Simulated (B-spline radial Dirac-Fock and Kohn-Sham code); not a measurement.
# Run log: Fm

ΔSCF core binding energies without Breit or QED terms, calculated with an atomic code on a B-spline grid. Keys: rel is the Hamiltonian (dirac, or spin-free x2c and nr, where L3 and M5 stand for the whole 2p and 3d shells), method is hf or an exchange,correlation pair (spin-unpolarised, also for the hole states), nuc the nuclear model, radius_factor scales its radius, rmax is the box in bohr, h the logarithmic mesh step, order the B-spline order, points the quadrature points per cell, c_factor scales the speed of light, and damp, ndamp, maxit and tol steer the iteration. The run stops when the commutator error falls below 10·tol·max(1, Z/10), or the numerical noise floor, and the energy has settled to about 1e-8 Ha; the virial ratio is −V/T.

Input (task.json):

```json
{"items": [{"Z": 100, "q": 0, "cfg": [[1, 0, 2], [2, 0, 2], [2, 1, 6], [3, 0, 2], [3, 1, 6], [3, 2, 10], [4, 0, 2], [4, 1, 6], [4, 2, 10], [4, 3, 14], [5, 0, 2], [5, 1, 6], [5, 2, 10], [5, 3, 12], [6, 0, 2], [6, 1, 6], [7, 0, 2]], "A": 257, "rrms": 5.8852, "do": "settings", "holes": ["K", "L3", "M5"],
  "settings": [{"rel": "dirac", "method": "hf", "nuc": "gauss", "radius_factor": 1.0, "rmax": 45.0, "h": 0.3, "order": 8, "points": 10, "c_factor": 1.0, "maxit": 60, "damp": 0.5, "ndamp": 3, "tol": 1e-08}]}]}
```

Command: `python xray2_run.py task.json out`

Ground-state iterations:

```
iter   energy (Ha)        error
   1   -34860.86169515  5.04e+00
   2   -34862.97327146  3.27e-01
   3   -34864.04378670  9.98e-02
   4   -34864.09674652  4.65e-02
   5   -34864.09849369  1.26e-02
   6   -34864.09904944  5.62e-03
   7   -34864.09971599  1.65e-03
   8   -34864.09977367  1.50e-04
   9   -34864.09977464  2.87e-05
  10   -34864.09977469  8.33e-06
  11   -34864.09977469  3.91e-07
```

The ground state converged in 11 iterations, with total energy -34864.09977 Ha, virial ratio 1.77754 and highest orbital energy -5.55 eV. ΔSCF binding energies: K (1s) 142919.2 eV, L3 (2p3/2) 20947.6 eV, M5 (3d5/2) 4506.1 eV.
